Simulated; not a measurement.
The numbers below are computed, except where a source is named.
Th3+, configuration [Rn] 5f1. Code: a radial shooting solver on a logarithmic mesh with Libxc functionals. Model: scalar-relativistic Kohn-Sham, PBE, spin-polarised, spherical densities, finite nucleus; open shells are filled with parallel spins first (spin-orbit coupling, left out, can overturn this in heavy ions); Fermi nuclear charge, rms radius 5.7848 fm.

Unscreened Slater integrals over Kohn-Sham orbitals (eV). They are taken over the spin-up orbitals.

| integral | value |
|---|---|
| F0(5f,5f) | 15.766 |
| F2(5f,5f) | 7.7331 |
| F4(5f,5f) | 4.9814 |
| F6(5f,5f) | 3.6290 |
| F0(5f,6p) | 14.033 |
| F2(5f,6p) | 6.7177 |
| G2(5f,6p) | 5.1219 |
| G4(5f,6p) | 3.6839 |
| F0(5f,6s) | 15.717 |
| G3(5f,6s) | 5.4719 |
| F0(5f,5d) | 19.187 |
| F2(5f,5d) | 8.5235 |
| F4(5f,5d) | 5.3159 |
| G1(5f,5d) | 9.6455 |
| G3(5f,5d) | 5.9073 |
| G5(5f,5d) | 4.1936 |
| F0(6p,6p) | 13.109 |
| F2(6p,6p) | 7.2111 |
| F0(6p,6s) | 14.224 |
| G1(6p,6s) | 8.9711 |
| F0(6p,5d) | 15.927 |
| F2(6p,5d) | 5.3830 |
| G1(6p,5d) | 1.6621 |
| G3(6p,5d) | 1.5699 |
| F0(6s,6s) | 15.848 |
| F0(6s,5d) | 18.623 |
| G2(6s,5d) | 3.3284 |
| F0(5d,5d) | 26.238 |
| F2(5d,5d) | 13.920 |
| F4(5d,5d) | 9.4630 |

Derived for the open shells (J is the average intra-shell exchange parameter used in DFT+U). 5f: F4/F2 = 0.644, F6/F2 = 0.469, J = (286 F2 + 195 F4 + 250 F6)/6435 = 0.6356 eV.

Run time: the calculation behind this took 0.34 s (wall time) on one thread (processor not recorded).
